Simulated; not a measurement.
Charge is removed step by step from the 3s down level of neutral calcium, starting from [Ne] 3s(up 1, down 1) 3p6 4s2. Calculated with a radial shooting solver on a logarithmic mesh with Libxc functionals: non-relativistic Kohn-Sham, r2SCAN, spin-polarised, spherical densities, point nucleus; meta-GGA in the generalised Kohn-Sham scheme. At the starting occupation the eigenvalue is -48.525 eV. Estimate the energy to remove one whole electron from this level, the eigenvalue at the end, and how far E(n) bends from a straight line.

Answer. Delta-SCF 55.067 eV; final eigenvalue -61.808 eV; the deviation from the straight line is -1.665 eV at 0.5 electron removed, the largest on the grid computed. Slater's transition state (half an electron removed) gives 55.017 eV. Integrating minus the eigenvalue over the occupation (Janak's theorem) gives 55.067 eV. The mean slope of the eigenvalue, de/dn, is 13.3 eV per electron.

Run times: 5 timed runs behind this took 0.15 to 0.16 s of wall time each (median 0.15 s), on one thread (processor not recorded).
